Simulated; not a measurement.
Molecule: CHO, net charge 0, doublet state. 
Coordinates optimised at B3LYP-D3(BJ)/def2-TZVP:
SMILES: [CH][O]
```xyz
3

C     -0.0532    -0.0464    -0.5816
O     -0.0624     0.0024     0.5892
H      0.8184     0.2590    -1.2239
```
Charge 0, spin multiplicity 2.

Wanted: vertical electron affinity (to the singlet state of charge -1; a negative value means that the extra electron is unbound and the number depends on the basis; each state is the SCF solution reached for its spin; for the singlet the Hartree-Fock reference is unstable and T1 is 0.020), in eV. Cores are frozen in the correlated levels unless marked. Open shells are spin-unrestricted. No spin-orbit coupling. No relativistic terms. Anions need diffuse functions: aug- sets have them; def2-D sets add few. CBS marks a two-point X^-3 extrapolation of the correlation energy; Hartree-Fock from the larger set.

CCSD(T)/CBS(aug-cc-pVTZ,aug-cc-pVQZ) gives -0.14 eV.

Q: Another calculation gave -0.12 eV. Which level was it?
A. wB97M-V/def2-TZVPD
B. SVWN5/def2-TZVPD
C. B2PLYP/def2-TZVPD

A: B, SVWN5/def2-TZVPD. The others give -0.24 (wB97M-V), -0.37 (B2PLYP) eV.
